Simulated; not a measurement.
Reactions of `O[Si](O)(Cl)C[SiH2]Cl`.

Computed with an electronic-structure code on PBE0-D4/def2-TZVP structures; ΔE is electronic, products minus reactants. CCSD(T)/CBS is the MP2 limit (def2-TZVPP, def2-QZVPP) plus CCSD(T) − MP2 in def2-TZVPP, frozen cores. This one scheme is used for every species. DFT in def2-TZVPP. Triplets are unrestricted, without spin–orbit coupling. Each species was taken in one conformer, which may not be the lowest.

```csv
reaction,B2PLYP (kJ/mol),CCSD(T)/CBS(def2) (kJ/mol)
`O[Si](O)(Cl)C[SiH2]Cl` + `C=C[SiH2]Cl` → `O[SiH](O)C[SiH2]Cl` + `C=C[SiH](Cl)Cl`,9,11
`O[Si](O)(Cl)C[SiH2]Cl` → `OC[SiH2]Cl` + `O[Si]Cl`,370,392
`O[Si](O)(Cl)C[SiH2]Cl` + `NBF` → `O[Si](O)(F)Cl` + `NBC[SiH2]Cl`,-7,-7
`O[Si](O)(Cl)C[SiH2]Cl` → `ClC[SiH2]Cl` + `O[Si]O`,326,345
`O[Si](O)(Cl)C[SiH2]Cl` → `CO[Si@H](Cl)[Si@H](O)Cl`,140,151
`O[Si](O)(Cl)C[SiH2]Cl` → `[CH2]` (triplet) + `O[Si](O)(Cl)[SiH2]Cl`,502,518
`O[Si](O)(Cl)C[SiH2]Cl` + HCl → `O[Si](O)(Cl)Cl` + `C[SiH2]Cl`,-84,-74
`O[Si](O)(Cl)C[SiH2]Cl` + H–F → `O[Si](O)(F)Cl` + `C[SiH2]Cl`,-141,-125
`O[Si](O)(Cl)C[SiH2]Cl` + H–F → `O[Si](O)(F)C[SiH2]Cl` + HCl,-56,-47
`O[Si](O)(Cl)C[SiH2]Cl` → `O[Si@H](Cl)C[Si@H](O)Cl`,7,9
```

Largest T1 diagnostic: 0.015, for `O[Si]O`.

Wall-clock times of runs on species here: PBE0-D4/def2-TZVP vibrational analysis (12 runs), 1.2 s to 4 min each. They ran on 2 to 4 threads of various AMD EPYC, Arm Neoverse and Intel Xeon processors (where recorded). Some shared hosts; development build.
